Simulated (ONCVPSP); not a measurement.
## Pseudopotential generation for dysprosium (Dy): ONCV, PBE, scalar-relativistic.

- Element: dysprosium (Dy)
- Generator: ONCVPSP 4.0.1
- Type: optimised norm-conserving Vanderbilt (ONCV)
- Functional: PBE
- Relativity: scalar-relativistic
- Frozen core: [Kr] 4d10
- Valence charge: 20
- Reference configuration: 4f10 5s2 5p6 6s1 (charge +1)
- Partial waves: 5s+6s: rc 1.75 bohr, ncon 5, nbas 9, qcut 6.6 1/bohr, 2 projectors; 5p: rc 2.15 bohr, ncon 4, nbas 7, qcut 6.1 1/bohr, 2 projectors, debl 1.6 Ha; d scattering state at 0.16 Ha: rc 1.60 bohr, ncon 4, nbas 7, qcut 6.2 1/bohr, 1 projector; 4f: rc 1.15 bohr, ncon 4, nbas 9, qcut 12.4 1/bohr, 2 projectors, debl 1.1 Ha
- Local potential: polynomial inside 1.05 bohr (lpopt 5, dvloc0 0 Ha)
- Core correction: none

(1) Does this generation succeed?

## Answers

(1) No. ONCVPSP 4.0.1 stopped with "ERROR pspot: first pseudo wave function has node, program will stop": the optimised pseudo-wave of the first projector has a node, so the radial equation cannot be inverted for a potential. It happened in the s channel.

Timing: the ONCVPSP run behind this lasted 0.43 s of wall time on one thread (processor not recorded).
